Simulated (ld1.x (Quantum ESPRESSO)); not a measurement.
# Plane-wave convergence, PAW potential for Lr (Z = 103)

ld1.x (Quantum ESPRESSO) 7.5 input, shortened:

```
&input
   title='Lr', zed=103., rel=1, dft='PBE', iswitch=3,
   config='[Rn] 5f14 6d1 7s2 7p0'
 /
 &inputp
   pseudotype=3, lpaw=.true., tm=.true., lloc=-2, rcloc=2.80,
   nlcc=.true., new_core_ps=.true.,
   which_augfun='BESSEL', rmatch_augfun=1.50
 /
6
6S  1  0   2.00   0.00  1.60  1.75  0.0
7S  2  0   2.00   0.00  1.60  1.75  0.0
6P  2  1   6.00   0.00  2.00  2.20  0.0
7P  3  1   0.00   0.00  2.00  2.20  0.0
6D  3  2   1.00   0.00  2.90  3.35  0.0
6D  3  2   0.00   4.45  2.90  3.35  0.0
 &test
   configts(1)='6s2 6p6 6d1 7s2 7p0'
 /
```

The pseudo-atom Hamiltonian at the reference potential is diagonalised in spherical Bessel functions j_l(qr) that vanish at 20 bohr, with q² up to the cutoff. All-electron valence levels (Ry): 6s -5.2181, 7s -0.3818, 6p -2.1880, 7p -0.0818, 6d -0.0955.

Problem. How do the lowest levels (Ry) of each channel move with the cutoff, and are there ghosts?

Solution.

| cutoff (Ry) | s #1 | s #2 | s #3 | p #1 | p #2 | d #1 | f #1 | Σ f·Δε (mRy) |
| --- | --- | --- | --- | --- | --- | --- | --- | --- |
| 8 | -5.0023 | -0.3276 | -0.0062 | -2.0989 | -0.0662 | -0.0951 | 0.0927 | 1075.5 |
| 10 | -5.1182 | -0.3469 | -0.0085 | -2.1519 | -0.0700 | -0.0954 | 0.0927 | 486.3 |
| 15 | -5.2069 | -0.3702 | -0.0111 | -2.1864 | -0.0765 | -0.0955 | 0.0927 | 55.7 |
| 18 | -5.2169 | -0.3775 | -0.0119 | -2.1875 | -0.0788 | -0.0955 | 0.0927 | 14.2 |
| 25 | -5.2176 | -0.3809 | -0.0122 | -2.1878 | -0.0816 | -0.0955 | 0.0927 | 4.6 |
| 30 | -5.2178 | -0.3816 | -0.0123 | -2.1879 | -0.0817 | -0.0955 | 0.0927 | 1.6 |
| 40 | -5.2181 | -0.3817 | -0.0123 | -2.1880 | -0.0817 | -0.0955 | 0.0927 | 0.4 |
| 45 | -5.2181 | -0.3817 | -0.0123 | -2.1880 | -0.0817 | -0.0955 | 0.0927 | 0.3 |
| 400 | -5.2182 | -0.3818 | -0.0123 | -2.1880 | -0.0817 | -0.0955 | 0.0927 | 0.0 |

Result: no extra level below or beside the all-electron valence levels (s, p, d, f tested); 10 mRy is reached at 21 Ry and 1 mRy at 35 Ry.

The calculation behind this took 3 s (wall time) on one thread (processor not recorded).
